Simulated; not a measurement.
Ideal-gas functions of `FC(F)I` at 400 K and 1 bar, from a frequency run at PBE0-D4/def2-TZVP.

Molar mass 177.92 g/mol, point group Cs (symmetry number 1), electronic degeneracy 1, moments of inertia 49.383, 242.376, 282.096 u Å². Harmonic wavenumbers (cm⁻¹, unscaled): 273, 277, 579, 646, 1124, 1161, 1275, 1365, 3131.

Use S(trans) = R[1.5 ln M + 2.5 ln T − 1.1517]; rotational temperatures θ = 24.2544 K / I; S(rot) = R[ln(√π/σ · √(T³/θAθBθC)) + 1.5]; for each mode x = 1.438777 ν̃/T, S = R[x/(eˣ − 1) − ln(1 − e⁻ˣ)] and H = RT x/(eˣ − 1); 1 cm⁻¹ = 0.0119627 kJ/mol; R = 8.31446 J/(mol·K).

Question: By hand: the entropy, in J/(mol·K).

Answer: Translation 179.6. Rotation: θ = 0.4911, 0.1001, 0.086 K, giving 114.7. Vibration, mode by mode: 8.79, 8.68, 3.57, 2.95, 0.75, 0.67, 0.48, 0.36, 0.00, in all 26.3. Electronic 0.0. Sum 320.6 J/(mol·K).

Question: By hand: H − E and G − E in kJ/mol, counted from the electronic energy.

Answer: Zero-point energy ½ × 9831 × 0.0119627 = 58.8; thermal vibration 6.5; translation, rotation and pV give 4 RT = 13.3. H − E = 78.6 kJ/mol, and G − E = 78.6 − 400 × 320.6/1000 = -49.6 kJ/mol.

Vibration gives 8 % of the entropy.

Wall times of runs on this molecule (5 atoms): PBE0-D4/def2-TZVP relaxation, 15 s; PBE0-D4/def2-TZVP vibrational analysis, 48 s. They ran on 2 threads (processor not recorded). The program was a development build.
